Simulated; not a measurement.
Reactions of `FB(F)[Si](Cl)(Cl)Cl`.

Gas-phase electronic energies from the program, PBE0-D4/def2-TZVP geometries. CCSD(T)/CBS adds triple-zeta CCSD(T) − MP2 to the extrapolated MP2 energy (def2 sets, frozen cores). This one scheme is used for every species. For Se outer-core shells are correlated without core-valence functions, which leaves a few kJ/mol of doubt a bond. Scalar relativity is left out up to krypton. Each species was taken in one conformer, which may not be the lowest.

```csv
reaction,CCSD(T)/def2-SVP (eV),CCSD(T)/CBS(def2) (eV)
`FB(F)[Si](Cl)(Cl)Cl` + NH₃ → `N[Si](Cl)(Cl)Cl` + `FBF`,-0.98,-1.01
`FB(F)[Si](Cl)(Cl)Cl` + H–F → `F[Si](Cl)(Cl)Cl` + `FBF`,-1.71,-1.73
`FB(F)[Si](Cl)(Cl)Cl` + H₂S → `FB(F)S` + `Cl[SiH](Cl)Cl`,-0.98,-0.89
`FB(F)[Si](Cl)(Cl)Cl` + `C=C` → `C=CB(F)F` + `Cl[SiH](Cl)Cl`,-0.59,-0.53
`FB(F)[Si](Cl)(Cl)Cl` + H₂Se → `FB(F)[SeH]` + `Cl[SiH](Cl)Cl`,-0.82,-0.83
`FB(F)[Si](Cl)(Cl)Cl` + HCl → `Cl[Si](Cl)(Cl)Cl` + `FBF`,-1.18,-1.24
`FB(F)[Si](Cl)(Cl)Cl` + CH₃OH → `COB(F)F` + `Cl[SiH](Cl)Cl`,-1.87,-1.65
`FB(F)[Si](Cl)(Cl)Cl` + `C=N` → `C=NB(F)F` + `Cl[SiH](Cl)Cl`,-1.05,-0.92
`FB(F)[Si](Cl)(Cl)Cl` + CH₃NH₂ → `CN[Si](Cl)(Cl)Cl` + `FBF`,-1.07,-1.10
`FB(F)[Si](Cl)(Cl)Cl` + `CNNC` → `CNB(F)F` + `CN[Si](Cl)(Cl)Cl`,-3.73,-3.82
```

Largest T1 diagnostic: 0.013, for `C=NB(F)F`.

Wall times of runs on species here (2 to 12 atoms): CCSD(T)/def2-SVP single point (23 runs), 0.1 to 12 s each; PBE0-D4/def2-TZVP relaxation (23 runs), 0.6 to 59 s each; PBE0-D4/def2-TZVP vibrational analysis (23 runs), 1.2 s to 4.8 min each. They ran on 2 to 8 threads of various AMD EPYC, Arm Neoverse and Intel Xeon processors (where recorded). Some hosts were shared, so the times are rough. The program was a development build.
